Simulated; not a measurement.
Reactions of H6S2Si2 (`[SiH3]S[SiH2]S`).

Program: an electronic-structure code. Geometries: PBE0-D4/def2-TZVP. ΔE: electronic, gas phase. CCSD(T)/CBS is the MP2 limit (def2-TZVPP, def2-QZVPP) plus CCSD(T) − MP2 in def2-TZVPP, frozen cores. This one scheme is used for every species. def2 core potentials past Kr. For Sn outer-core shells are correlated without core-valence functions, which leaves a few kJ/mol of doubt a bond. One conformer a species, not always the lowest.

Problem. Order these by ΔE at CCSD(T)/CBS, lowest first. (Best estimate.)
A. `[SiH3]S[SiH2]S` + H₂ → SiH₄ + `S[SiH2]S`
B. `[SiH3]S[SiH2]S` + `O[SiH2]F` → `O[SiH](F)[SiH2]S` + `[SiH3]S`
C. `[SiH3]S[SiH2]S` + `[F][SnH2][F]` → `[F][SnH]([F])[SiH3]` + `S[SiH2]S`
D. `[SiH3]S[SiH2]S` + `NBO` → `OBN[SiH3]` + `S[SiH2]S`
E. `[SiH3]S[SiH2]S` + dimethylamine → `CN(C)[SiH2]S` + `[SiH3]S`
F. `[SiH3]S[SiH2]S` + CH₃OH → `CO[SiH2]S` + `[SiH3]S`

Solution. F (-6.3 kcal/mol), E (+1.6 kcal/mol), D (+4.3 kcal/mol), C (+6.8 kcal/mol), A (+10.5 kcal/mol), B (+18.5 kcal/mol).

Largest T1 diagnostic: 0.014, for `[F][SnH]([F])[SiH3]`.

Wall times of runs on species here: PBE0-D4/def2-TZVP vibrational analysis (12 runs), 0.15 to 93 s each. They ran on 2 to 4 threads of various AMD EPYC and Intel Xeon processors (where recorded), plus one NVIDIA H100 GPU for one of the runs. Some shared hosts and GPUs; development build.
